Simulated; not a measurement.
Species: La9+. Configuration: [Kr] 4d9 5s2 5p1 (not the ground configuration).

Calculated with a radial shooting solver on a logarithmic mesh with Libxc functionals: non-relativistic Kohn-Sham, PBE, spin-polarised, spherical densities, point nucleus; open shells are filled with parallel spins first (spin-orbit coupling, left out, can overturn this in heavy ions); relativity is left out, which matters for an element this heavy.

Energy parts (hartree):
part                       energy
total                  -8199.8652
kinetic                 8197.4052
electron-nucleus      -19170.4080
Hartree                 2965.0049
exchange-correlation    -191.8673

Orbitals (lengths in bohr, moments of r in powers of bohr):
| orbital | occ. | eigenvalue (hartree) | <r^2> |
|---|---|---|---|
| 1s up | 1 | -1362.093 | 0.0009494 |
| 1s down | 1 | -1362.089 | 0.0009494 |
| 2s up | 1 | -215.1003 | 0.01531 |
| 2s down | 1 | -215.0800 | 0.01531 |
| 2p up | 3 | -203.5027 | 0.01145 |
| 2p down | 3 | -203.4858 | 0.01145 |
| 3s up | 1 | -49.90631 | 0.1023 |
| 3s down | 1 | -49.89488 | 0.1023 |
| 3p up | 3 | -44.92268 | 0.09694 |
| 3p down | 3 | -44.90977 | 0.09690 |
| 3d up | 5 | -35.65149 | 0.07967 |
| 3d down | 5 | -35.63340 | 0.07965 |
| 4s up | 1 | -13.82938 | 0.5154 |
| 4s down | 1 | -13.77424 | 0.5153 |
| 4p up | 3 | -11.96830 | 0.5484 |
| 4p down | 3 | -11.91310 | 0.5483 |
| 4d up | 5 | -8.70186 | 0.6325 |
| 4d down | 4 | -8.64620 | 0.6319 |
| 5s up | 1 | -5.33751 | 2.250 |
| 5s down | 1 | -5.26888 | 2.257 |
| 5p up | 1 | -4.70798 | 2.541 |
| 5p down | 0 | -4.64062 | 2.556 |

The highest occupied level is 5p up at -128.11 eV. Summed over all electrons, <r^2> = 18.74 bohr^2, which gives a Langevin (diamagnetic) susceptibility term of -14.8 x 10^-6 cm^3/mol. Spin moment in Bohr magnetons: 2. Virial ratio -V/T = 2.00030. The density falls to 0.001 e/bohr^3 at r = 2.73 bohr. The spin density at the nucleus is -0.5823 e/bohr^3 (1s -0.2192, 2s -0.4274, 3s -0.1008, 4s 0.2013, 5s -0.0363).

Time and hardware: the run behind this took 0.27 s (wall time) on one thread (processor not recorded).
